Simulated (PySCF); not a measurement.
The vertical singlet excitations below were computed for one of the candidates. Theory: TDDFT CAM-B3LYP/def2-SVPD, vertical, gas phase, core orbitals frozen in the response in PySCF 2.14.0, density-fitted response routines. Geometries: GFN2-xTB, one conformer each.

```tsv
state	E (eV)	f
S1	6.46	0.0021
S2	6.58	0.224
S3	6.69	0.019
S4	6.90	0.0029
S5	7.41	0.0069
S6	7.61	0.0029
S7	7.62	0.0070
S8	7.85	0.017
```

Triplets computed (Tamm–Dancoff): 5.27, 6.27, 6.44 eV.

Orbital energies (eV): HOMO-3 -11.11, HOMO-2 -10.04, HOMO-1 -9.25, HOMO -7.88, LUMO 1.37, LUMO+1 1.47, LUMO+2 1.75.

Task: Which structure fits? All have the formula C5H12Si.
A. `C[C@H]1C[C@H]([SiH3])C1`
B. `CC(C)[SiH]1CC1`
C. `[SiH3][C@H]1C[C@@H](C)C1`
D. `C=CCCC[SiH3]`
E. `[SiH3]C1CCCC1`

Result: B. Its S1, at 6.46 eV, is the lowest among the candidates; the nearest of the others has S1 at 7.33 eV. S1 is HOMO→LUMO+2 (90%). Löwdin shares by element: HOMO carbon 52% or more, silicon 28% (atoms not listed hold the other 20%); LUMO carbon 31% or more, silicon 13%, hydrogen 7% or more (atoms not listed hold the other 49%). At the same level the other candidates give, for their lowest levels:
- `C[C@H]1C[C@@H]([SiH3])C1`: 7.42 eV (f 0.007); 7.89 eV (f 0.011); 8.08 eV (f 0.000); 8.21 eV (f 0.016); 8.26 eV (f 0.137); T1 7.12 eV; HOMO -9.06, LUMO 1.28 eV
- `C=CCCC[SiH3]`: 7.33 eV (f 0.023); 7.47 eV (f 0.535); 7.77 eV (f 0.044); 7.83 eV (f 0.002); 8.10 eV (f 0.007); T1 4.50 eV; HOMO -8.75, LUMO 1.21 eV
- `C[C@H]1C[C@H]([SiH3])C1`: 7.59 eV (f 0.002); 8.13 eV (f 0.006); 8.24 eV (f 0.003); 8.25 eV (f 0.060); 8.29 eV (f 0.024); T1 7.25 eV; HOMO -9.23, LUMO 1.26 eV
- `[SiH3]C1CCCC1`: 7.83 eV (f 0.029); 8.52 eV (f 0.035); 8.56 eV (f 0.001); 8.65 eV (f 0.006); 8.69 eV (f 0.255); T1 7.47 eV; HOMO -9.57, LUMO 1.23 eV

The values belong to the conformer `[CH3:1][CH:2]([CH3:3])[SiH:4]1[CH2:5][CH2:6]1`: C1–C2–Si4–C5 88°.

Without π bonds the low states are Rydberg-like; a valence basis with one diffuse set may place them up to an eV too high.

Time and hardware: 5 timed runs behind this (TDDFT CAM-B3LYP/def2-SVPD; inputs of 18 atoms) took 53 to 95 s of wall time each (median 85 s), on one thread of Arm Neoverse N1 (where recorded). Some hosts were shared with other jobs, which can slow a run.
